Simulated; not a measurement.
A set of 12 reactions (redistribution), with CCSD(T)/CBS values in kJ/mol:

| reaction | ΔE |
| --- | --- |
| `CB(S)C(N)F` + `C[SiH2]Cl` → `CB(C)S` + `NC(F)[SiH2]Cl` | 21.5 |
| `B[Si](B)(C)[SiH3]` + `F[SiH2]C(F)[SiH3]` → `BC([SiH3])[SiH2]F` + `B[Si](C)(F)[SiH3]` | -277.0 |
| `N[SiH2]O[SiH2]N` + `C[NH][AlH][F]` → `N[SiH2][NH][AlH][F]` + `CO[SiH2]N` | 66.5 |
| `C[SiH](C)[AlH][NH2]` + `N=C[SiH3]` → `C[SiH](C)[AlH2]` + `N=C(N)[SiH3]` | 112.6 |
| `OC[O][SnH3]` + `C[SiH](O)[SiH3]` → `C[SiH](O)[SnH3]` + `OCO[SiH3]` | -91.5 |
| `[SH][SnH]([Cl])[Cl]` + `C[BH][InH2]` → `[SH][SnH2][Cl]` + `C[B](Cl)[InH2]` | -14.5 |
| `CB[CH2][AlH2]` + `C[SiH](F)C#N` → `CB[SiH](C)F` + `N#C[CH2][AlH2]` | 113.2 |
| `BC[SiH2][NH][AlH2]` + `NCBCl` → `NC[SiH2][NH][AlH2]` + `BCBCl` | 13.2 |
| `[SiH3]OB(Cl)Br` + `N[SiH3]` → `NB(Br)O[SiH3]` + `[SiH3]Cl` | -85.7 |
| `[NH2][Al]([F])[SiH3]` + `C=[CH][Al]([Cl])[Cl]` → `C=[CH][Al]([F])[SiH3]` + `[NH2][Al]([Cl])[Cl]` | 7.7 |
| `B[SiH2]C(F)Cl` + `[BH2][Ga]([OH])[F]` → `O[SiH2]C(F)Cl` + `[BH2][Ga]([BH2])[F]` | -27.4 |
| `F[SiH2][GeH3]` + `N[SiH2]C(F)[SiH3]` → `F[SiH2]C(F)[SiH3]` + `N[SiH2][GeH3]` | 1.0 |

Gas-phase electronic energies from the program, PBE0-D4/def2-TZVP geometries. CCSD(T)/CBS adds triple-zeta CCSD(T) − MP2 to the extrapolated MP2 energy (def2 sets, frozen cores). This one scheme is used for every species. Functionals use def2-TZVPP. B3LYP here is the variant with VWN-RPA as its local correlation; programs differ in this. Elements past krypton have def2 core potentials. For Br, Ga, Ge, In, Sn outer-core shells are correlated without core-valence functions, which leaves a few kJ/mol of doubt a bond. Scalar relativity is left out up to krypton. Each species was taken in one conformer, which may not be the lowest. Close contacts that the SMILES don't draw, and that count in the energies: H···B 1.31 Å in `B[Si](B)(C)[SiH3]`.

Problem. Give the mean, mean absolute and largest difference (level minus CCSD(T)/CBS, kJ/mol) for: PBE-D4, r2SCAN-D4, PBE0-D4, B2PLYP, PBE, r2SCAN, B3LYP, MP2/def2-TZVPP, SCS-MP2/def2-TZVPP, MP2/def2-QZVPP, SCS-MP2/def2-QZVPP, HF/CBS(def2), MP2/CBS(def2), CCSD/CBS(def2). (Estimate.)

Solution. The program gave:
```
             level   mean  mean absolute  largest
            PBE-D4    3.5           12.7     74.5
         r2SCAN-D4    1.2            6.2     37.4
           PBE0-D4    0.5            8.0     43.1
            B2PLYP   -1.3            2.0     -6.2
               PBE    3.3           12.3     72.5
            r2SCAN    1.1            6.2     37.2
             B3LYP   -2.1            2.8    -10.0
    MP2/def2-TZVPP    0.3            3.1     -7.2
SCS-MP2/def2-TZVPP   -1.4            3.3    -17.7
    MP2/def2-QZVPP    0.5            2.2     -6.9
SCS-MP2/def2-QZVPP   -1.2            3.2    -20.0
      HF/CBS(def2)  -12.9           16.2   -131.7
     MP2/CBS(def2)    0.6            2.0     -7.0
    CCSD/CBS(def2)   -2.2            3.1    -22.2
```

The largest T1 diagnostic in the set is 0.014, for `[BH2][Ga]([OH])[F]` (customary mark 0.02).

CCSD(T)/CBS is a level of theory with its own doubt, and the functionals carry their triple-zeta basis error, so these figures describe this set and don't rank the functionals.

Wall-clock times of runs on species here (5 to 15 atoms): PBE-D4/def2-TZVPP single point (47 runs), 0.65 to 9.5 s each on 2 to 4 threads, plus one NVIDIA H100 GPU for one of the runs; PBE0-D4/def2-TZVPP single point (47 runs), 0.6 to 12 s each on 2 to 4 threads, plus one NVIDIA H100 GPU for one of the runs; CCSD(T)/def2-QZVPP single point (5 runs), 17 to 52 s each on 2 to 4 threads, plus one NVIDIA H100 GPU for 3 of the runs; MP2/def2-QZVPP single point (42 runs), 10 to 43 s each on 2 to 4 threads, plus one NVIDIA H100 GPU for 2 of the runs; CCSD(T)/def2-TZVPP single point (47 runs), 2.6 s to 21 min each on 2 to 4 threads, plus one NVIDIA H100 GPU for 5 of the runs; PBE0-D4/def2-TZVP vibrational analysis (30 runs), 13 s to 4.4 min each on 2 to 4 threads, plus one NVIDIA H100 GPU for 2 of the runs. They ran on various AMD EPYC, Arm Neoverse and Intel Xeon processors (where recorded). Some hosts and some GPUs were shared with other jobs. The program was a development build.
